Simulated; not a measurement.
The curium ion Cm25+, 71 electrons, occupied as [Xe] 4f14 5d3.

Calculated with a radial shooting solver on a logarithmic mesh with Libxc functionals: scalar-relativistic Kohn-Sham, r2SCAN, spin-polarised, spherical densities, finite nucleus; open shells are filled with parallel spins first (spin-orbit coupling, left out, can overturn this in heavy ions); meta-GGA in the generalised Kohn-Sham scheme; Fermi nuclear charge, rms radius 5.8153 fm.

Energy parts (eV):
| part | energy |
|---|---|
| total | -842581.28 |
| kinetic | 1009584.84 |
| electron-nucleus | -2103854.56 |
| Hartree | 264886.25 |
| exchange-correlation | -13197.82 |

Orbitals (lengths in bohr, moments of r in powers of bohr; <r^-3> diverges for s and p1/2):
| orbital | occ. | eigenvalue (eV) | <1/r> | <r^2> | <r^-3> |
|---|---|---|---|---|---|
| 1s up | 1 | -129481.3 | 132.6 | 0.0002317 | - |
| 1s down | 1 | -129481.3 | 132.6 | 0.0002317 | - |
| 2s up | 1 | -25170.46 | 31.31 | 0.003440 | - |
| 2s down | 1 | -25169.03 | 31.31 | 0.003439 | - |
| 2p up | 3 | -20710.21 | 25.52 | 0.003148 | 57080 |
| 2p down | 3 | -20708.99 | 25.52 | 0.003148 | 57090 |
| 3s up | 1 | -6925.977 | 11.52 | 0.02199 | - |
| 3s down | 1 | -6925.678 | 11.52 | 0.02199 | - |
| 3p up | 3 | -5695.715 | 9.897 | 0.02399 | 14130 |
| 3p down | 3 | -5695.319 | 9.898 | 0.02398 | 14130 |
| 3d up | 5 | -4694.812 | 9.125 | 0.02006 | 1505 |
| 3d down | 5 | -4693.882 | 9.124 | 0.02006 | 1504 |
| 4s up | 1 | -2268.821 | 5.052 | 0.09989 | - |
| 4s down | 1 | -2267.742 | 5.049 | 0.09994 | - |
| 4p up | 3 | -1864.126 | 4.409 | 0.1173 | 3845 |
| 4p down | 3 | -1863.243 | 4.407 | 0.1173 | 3840 |
| 4d up | 5 | -1479.656 | 3.989 | 0.1265 | 379.0 |
| 4d down | 5 | -1478.480 | 3.989 | 0.1264 | 378.8 |
| 4f up | 7 | -1083.417 | 3.660 | 0.1202 | 87.09 |
| 4f down | 7 | -1082.067 | 3.663 | 0.1198 | 87.20 |
| 5s up | 1 | -954.3354 | 2.406 | 0.3873 | - |
| 5s down | 1 | -948.8022 | 2.418 | 0.3853 | - |
| 5p up | 3 | -815.5406 | 2.129 | 0.4667 | 1108 |
| 5p down | 3 | -808.9907 | 2.138 | 0.4646 | 1119 |
| 5d up | 3 | -670.5986 | 1.901 | 0.5569 | 105.1 |
| 5d down | 0 | -663.3194 | 1.909 | 0.5543 | 106.2 |

The highest occupied level is 5d up at -670.60 eV. The spin density at the nucleus is -113.8 e/bohr^3 (1s -1.7, 2s -43.0, 3s 13.5, 4s 61.0, 5s -143.6). The electron density at the nucleus is 9.646e+06 e/bohr^3 (large components only). Spin moment in Bohr magnetons: 3.

Time and hardware: the run behind this took 0.26 s of wall time on one thread (processor not recorded).
